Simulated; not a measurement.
Species: Ds I. Configuration: [Rn] 5f14 6d9 7s0.75 7p0.25 (fractional occupations, a model configuration). All-electron calculation, scalar-relativistic Kohn-Sham, revPBE, spin-polarised, spherical densities, point nucleus; open shells are filled with parallel spins first (spin-orbit coupling, left out, can overturn this in heavy ions). Program: a radial shooting solver on a logarithmic mesh with Libxc functionals.

Unscreened Slater integrals over Kohn-Sham orbitals (cm^-1). They are taken over the spin-up orbitals.

\begin{tabular}{lr}
integral & value \\ \hline
F0(7p,7p) & 40141 \\
F2(7p,7p) & 20137 \\
F0(7p,6d) & 51998 \\
F2(7p,6d) & 15198 \\
G1(7p,6d) & 8583.2 \\
G3(7p,6d) & 6081.7 \\
F0(7p,7s) & 50109 \\
G1(7p,7s) & 20223 \\
F0(7p,6p) & 53657 \\
F2(7p,6p) & 8864.2 \\
G0(7p,6p) & 1188.5 \\
G2(7p,6p) & 1625.0 \\
F0(6d,6d) & 103460 \\
F2(6d,6d) & 53576 \\
F4(6d,6d) & 35339 \\
F0(6d,7s) & 85500 \\
G2(6d,7s) & 31761 \\
F0(6d,6p) & 122510 \\
F2(6d,6p) & 57527 \\
G1(6d,6p) & 62978 \\
G3(6d,6p) & 39436 \\
F0(7s,7s) & 76276 \\
F0(7s,6p) & 93738 \\
G1(7s,6p) & 10362 \\
F0(6p,6p) & 160280 \\
F2(6p,6p) & 87717 \\
\end{tabular}

Derived for the open shells (J is the average intra-shell exchange parameter used in DFT+U). 6d: Racah B = F2/49 - 5 F4/441 = 692.7 cm^-1, C = 35 F4/441 = 2805 cm^-1, C/B = 4.05, F4/F2 = 0.660, J = (F2 + F4)/14 = 6351 cm^-1. 7p: J = F2/5 = 4027 cm^-1.

Time and hardware: the calculation behind this took 0.42 s (wall time) on one thread (processor not recorded).
